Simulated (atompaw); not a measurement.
# How hard is this lawrencium (Lr) PAW (atompaw) potential?

```json
{"Element": "Lr (Z = 103)", "Generator": "atompaw 4.2.0.5", "Type": "PAW", "Functional": "LDA (PW92)", "Relativity": "scalar-relativistic", "Frozen core": "[Xe] 4f14 5d10", "Valence charge": "25", "Reference configuration": "5f14 6s2 6p6 6d0 7s2 7p0.5 (charge +0.5)", "Partial waves": "6s (bound): rc 1.45 bohr; 7s (bound): rc 2.15 bohr; 6p (bound): rc 2.40 bohr; 7p (bound): rc 2.75 bohr; 6d (bound, empty): rc 2.30 bohr; 6d channel at 1.25 Ry: rc 2.30 bohr; 5f (bound): rc 1.70 bohr; 5f channel at 1.85 Ry: rc 1.70 bohr", "Local potential": "bessel scheme, radius 2.20 bohr", "Core correction": "smooth core density matched at 1.80 bohr", "Augmentation charge": "besselshape compensation charge, radius 2.30 bohr; PAW radius 2.75 bohr; waves and projectors: custom polynom vanderbiltortho"}
```

The pseudo-atom Hamiltonian at the reference potential is diagonalised in spherical Bessel functions j_l(qr) that vanish at 20 bohr, with q² up to the cutoff. All-electron valence levels (Ry): 6s -5.6262, 7s -0.6741, 6p -2.5846, 7p -0.2909, 6d -0.4138, 5f -1.2510.

Question: How do the lowest levels (Ry) of each channel move with the cutoff, and are there ghosts?

Answer:

| cutoff (Ry) | s #1 | s #2 | p #1 | p #2 | d #1 | f #1 | f #2 | Σ f·Δε (mRy) |
| --- | --- | --- | --- | --- | --- | --- | --- | --- |
| 8 | -5.5466 | -0.6644 | -2.5008 | -0.2895 | -0.3756 | 0.0086 | 0.1037 | 18316.3 |
| 15 | -5.6003 | -0.6737 | -2.5833 | -0.2908 | -0.4130 | 0.0083 | 0.1021 | 17691.0 |
| 25 | -5.6201 | -0.6741 | -2.5845 | -0.2909 | -0.4136 | -0.9780 | 0.0090 | 3834.6 |
| 40 | -5.6256 | -0.6741 | -2.5846 | -0.2909 | -0.4138 | -1.2441 | 0.0089 | 97.0 |
| 55 | -5.6260 | -0.6741 | -2.5846 | -0.2909 | -0.4138 | -1.2471 | 0.0089 | 54.2 |
| 80 | -5.6261 | -0.6741 | -2.5846 | -0.2909 | -0.4138 | -1.2506 | 0.0089 | 5.5 |
| 110 | -5.6262 | -0.6741 | -2.5846 | -0.2909 | -0.4138 | -1.2509 | 0.0089 | 1.0 |
| 160 | -5.6262 | -0.6741 | -2.5846 | -0.2909 | -0.4138 | -1.2510 | 0.0089 | 0.1 |
| 400 | -5.6262 | -0.6741 | -2.5846 | -0.2909 | -0.4138 | -1.2510 | 0.0089 | 0.0 |

Result: no extra level below or beside the all-electron valence levels (s, p, d, f tested); 10 mRy is reached at 70 Ry and 1 mRy at 120 Ry.

Cost: the atompaw run behind this needed 34 s of wall time on one thread (processor not recorded).
